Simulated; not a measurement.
Born–Oppenheimer molecular dynamics of C$_{3}$H$_{7}$BS (12 atoms, charge 0, multiplicity 1). It starts from a relaxed structure.

These are results of an electronic-structure code, RKS CAM-B3LYP-D4/STO-3G, not measurements.

```yaml
ensemble: NVE (velocity Verlet)
time_step: 0.5 fs
steps_asked: 600
starting_velocities_drawn_for: 300 K
seed: 643911
```

First frame:

```xyz
12
Properties=species:S:1:pos:R:3
C -1.406 -0.189 0.484
B 0.045 0.087 -0.058
C 1.281 -0.711 0.510
C 0.270 1.138 -1.197
S -0.916 1.735 -2.130
H -1.504 0.255 1.485
H -1.601 -1.262 0.602
H -2.182 0.250 -0.154
H 1.117 -1.098 1.522
H 2.207 -0.125 0.498
H 1.454 -1.584 -0.139
H 1.314 1.448 -1.389
```

Problem. How far do the bonds stretch over the last three quarters of this one trajectory? (Pairs bonded in most of those frames.)

Solution. 
| bond | mean (Å) | spread (Å) | shortest | longest |
| --- | --- | --- | --- | --- |
| C1–B2 | 1.578 | 0.029 | 1.52 | 1.65 |
| C1–H6 | 1.098 | 0.015 | 1.07 | 1.13 |
| C1–H7 | 1.100 | 0.015 | 1.07 | 1.13 |
| C1–H8 | 1.096 | 0.011 | 1.07 | 1.12 |
| B2–C3 | 1.579 | 0.028 | 1.51 | 1.64 |
| B2–C4 | 1.568 | 0.031 | 1.49 | 1.64 |
| C3–H9 | 1.096 | 0.016 | 1.06 | 1.13 |
| C3–H10 | 1.097 | 0.017 | 1.06 | 1.14 |
| C3–H11 | 1.103 | 0.020 | 1.06 | 1.15 |
| C4–S5 | 1.624 | 0.015 | 1.59 | 1.65 |
| C4–H12 | 1.107 | 0.016 | 1.08 | 1.13 |

Mean temperature of the second half: 152 K. The conserved energy stayed within 0.19 meV per atom of its start (net change 0.11 meV per atom), so the integration is sound. The temperature averaged 0.51 of the 300 K drawn at the start: a run that starts near a minimum puts about half its kinetic energy into the potential. A run of 0.3 ps of so small a system gives no equilibrium averages. Limits of this set-up: minimal basis.

The run took 22 min on 1 thread of Intel(R) Xeon(R) 6975P-C (Granite Rapids) (shared host), peak memory 0.12 GiB.
